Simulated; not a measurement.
The numbers below are computed, except where a source is named.
Species: Db-. Configuration: [Rn] 5f14 6d4 7s2. Code: a radial shooting solver on a logarithmic mesh with Libxc functionals. Model: scalar-relativistic Kohn-Sham, LDA (Slater exchange, Perdew-Wang correlation), spin-unpolarised, spherical densities, point nucleus; hard spherical wall at 4 bohr.

Normalised radial functions P(r) = r R(r), r in bohr:

```
   r/bohr * 5d, o 5f, + 6d (the largest magnitude, 1.44, reaches the edge; | marks zero, & curves that meet)
0.0005521                             &
0.0006377                             &
0.0007364                             &
0.0008505                             &
0.0009822                             &
 0.001134                             &
   0.0013                             &
 0.001501                             &
 0.001733                             &
 0.002002                             &
 0.002312                             &
  0.00267                             &
 0.003083                             &
 0.003561                             &
 0.004113                             &
  0.00475                             &
 0.005485                             &
 0.006335                             &
 0.007258                             &
 0.008382                             &
  0.00968                             &
  0.01118                             &*
  0.01291                             &*
  0.01491                             &*
  0.01722                             &*
  0.01989                             o+*
  0.02297                             o+ *
  0.02652                             o+ *
  0.03063                             o+   *
  0.03538                             o +   *
  0.04086                             |o+    *
  0.04681                             |o+      *
  0.05406                             | o+      *
  0.06243                             | o+       *
   0.0721                             |  &       *
  0.08327                             |  +o      *
  0.09616                             | +   o  *
   0.1111                             |+   *  o
   0.1283                             +*       o
   0.1481                        *   +|          o
   0.1711                   *      +  |           o
   0.1976               *         +   |           o
   0.2282             *           +   |          o
   0.2635                *         +  |       o
   0.3019                     *     + |   o
   0.3486                            o*+
   0.4026                      o      |  +      *
    0.465                o            |    +             *
    0.537           o                 |     +                  *
   0.6202        o                    |    +                     *
   0.7163       o                     |  +                     *
   0.8272        o                    +                    *
   0.9553          o              +   |              *
    1.103             o       +       |         *
    1.274                o +          |     *
    1.472                +   o        |  *
    1.686               +      o      |*
    1.947               +        o    |*
    2.249               +          o  *
    2.597                 +         o *
    2.999                    +       o*
    3.464                        +   o*
        4                             &
```

5d: eigenvalue -160.41 eV, 2 radial nodes at r = 0.131, 0.346 bohr, <r> = 0.675 bohr, 90 % of the charge inside 0.977 bohr. 5f: eigenvalue -3.068 eV, 1 radial node at r = 0.338 bohr, <r> = 0.909 bohr, 90 % of the charge inside 1.42 bohr. 6d: eigenvalue 15.843 eV, 3 radial nodes at r = 0.129, 0.335, 0.821 bohr, <r> = 2.08 bohr, 90 % of the charge inside 2.96 bohr.

Time and hardware: the calculation behind this took 0.17 s (wall time) on one thread (processor not recorded).
